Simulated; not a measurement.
A relaxation, step by step

CH6BF2N, closed shell, PBE0-D4/def2-TZVP. Settings:

```yaml
hamiltonian: {xc: pbe0, dispersion: d4}
relax: {f_tol: 0.005, max_steps: 200}
```

Start, a step off a saddle point along its unstable mode:

```xyz
11
angstrom
B 0.2144 -1.1633 0.6915
H 1.4461 -1.1816 0.6735
F -0.3366 -1.8841 -0.3490
F -0.3171 -1.3702 1.9346
H 1.0403 0.0897 0.4361
N 0.1058 0.4490 0.3526
C -0.3785 0.9280 -0.9551
H -0.2955 0.9929 1.1254
H -0.0807 1.9662 -1.1057
H -1.4673 0.8602 -1.0740
H 0.0690 0.3133 -1.7299
```

```tsv
step	energy less the last (meV)	largest force component (eV/Å)
1	1204.3	2.940
2	729.5	1.932
3	361.2	1.273
4	179.8	1.315
5	131.7	1.139
6	95.6	0.344
7	59.8	0.105
8	50.6	0.658
9	28.6	0.184
10	13.9	0.363
11	4.7	0.200
12 (rejected trial)	6.0	0.155
13	1.2	0.044
14	0.4	0.037
15 (rejected trial)	52.0	0.972
16	0.1	0.006
17	0.0	0.004
18	0.0	0.004
```

Step 8, positions (Å) and forces (eV/Å):

```tsv
atom	x	y	z	Fx	Fy	Fz
B1	0.186	-1.208	0.657	-0.220	-0.064	0.095
H2	1.276	-1.612	0.231	-0.447	0.183	0.161
F3	-0.927	-1.694	-0.025	0.415	0.096	0.307
F4	0.040	-1.265	2.050	0.118	-0.013	-0.658
H5	1.051	0.799	0.633	-0.128	0.077	-0.081
N6	0.131	0.450	0.374	0.009	-0.244	0.183
C7	-0.242	0.859	-0.988	0.215	0.034	-0.046
H8	-0.527	0.817	1.062	0.057	-0.042	-0.091
H9	-0.251	1.946	-1.078	0.003	0.005	-0.017
H10	-1.228	0.462	-1.230	0.116	-0.050	0.084
H11	0.491	0.445	-1.686	-0.138	0.018	0.064
```

Step 16, positions (Å) and forces (eV/Å):

```json
{"atom": "B1", "x": "0.158", "y": "-1.187", "z": "0.641", "Fx": "-0.005", "Fy": "0.002", "Fz": "0.005"}
{"atom": "H2", "x": "1.089", "y": "-1.572", "z": "-0.041", "Fx": "0.002", "Fy": "-0.001", "Fz": "-0.002"}
{"atom": "F3", "x": "-1.080", "y": "-1.649", "z": "0.238", "Fx": "-0.002", "Fy": "0.000", "Fz": "0.000"}
{"atom": "F4", "x": "0.355", "y": "-1.297", "z": "2.004", "Fx": "0.001", "Fy": "0.001", "Fz": "-0.001"}
{"atom": "H5", "x": "0.922", "y": "0.860", "z": "0.766", "Fx": "0.001", "Fy": "0.001", "Fz": "0.001"}
{"atom": "N6", "x": "0.064", "y": "0.452", "z": "0.406", "Fx": "0.002", "Fy": "-0.001", "Fz": "-0.001"}
{"atom": "C7", "x": "-0.162", "y": "0.844", "z": "-0.991", "Fx": "0.004", "Fy": "-0.002", "Fz": "0.002"}
{"atom": "H8", "x": "-0.693", "y": "0.782", "z": "1.001", "Fx": "-0.002", "Fy": "-0.002", "Fz": "0.002"}
{"atom": "H9", "x": "-0.213", "y": "1.927", "z": "-1.101", "Fx": "0.000", "Fy": "-0.003", "Fz": "-0.004"}
{"atom": "H10", "x": "-1.093", "y": "0.391", "z": "-1.326", "Fx": "0.001", "Fy": "-0.001", "Fz": "0.000"}
{"atom": "H11", "x": "0.653", "y": "0.448", "z": "-1.596", "Fx": "-0.003", "Fy": "0.006", "Fz": "-0.001"}
```

Step 17, positions (Å) and forces (eV/Å):

```
atom       x       y       z      Fx      Fy      Fz
  B1   0.157  -1.187   0.641   0.004  -0.002  -0.004
  H2   1.084  -1.574  -0.044  -0.003   0.001   0.002
  F3  -1.084  -1.647   0.243  -0.002   0.001   0.000
  F4   0.359  -1.297   2.004   0.001   0.001   0.002
  H5   0.922   0.860   0.767   0.000   0.000   0.000
  N6   0.064   0.452   0.406   0.000   0.002   0.000
  C7  -0.161   0.844  -0.992   0.001  -0.001   0.001
  H8  -0.693   0.782   1.001   0.000  -0.001   0.000
  H9  -0.218   1.927  -1.101  -0.001   0.000   0.000
 H10  -1.088   0.386  -1.329   0.000  -0.001   0.000
 H11   0.658   0.454  -1.595   0.000   0.000   0.000
```

Last step (18):

B1  (0.155, -1.187, 0.641)
H2  (1.079, -1.576, -0.048)
F3  (-1.088, -1.645, 0.248)
F4  (0.363, -1.296, 2.003)
H5  (0.921, 0.860, 0.768)
N6  (0.064, 0.452, 0.406)
C7  (-0.159, 0.844, -0.992)
H8  (-0.694, 0.782, 1.000)
H9  (-0.222, 1.927, -1.100)
H10  (-1.083, 0.380, -1.332)
H11  (0.663, 0.459, -1.593)
(Å)

The run took about 48 s on 4 CPU threads of an Arm Neoverse V1 (shared host).
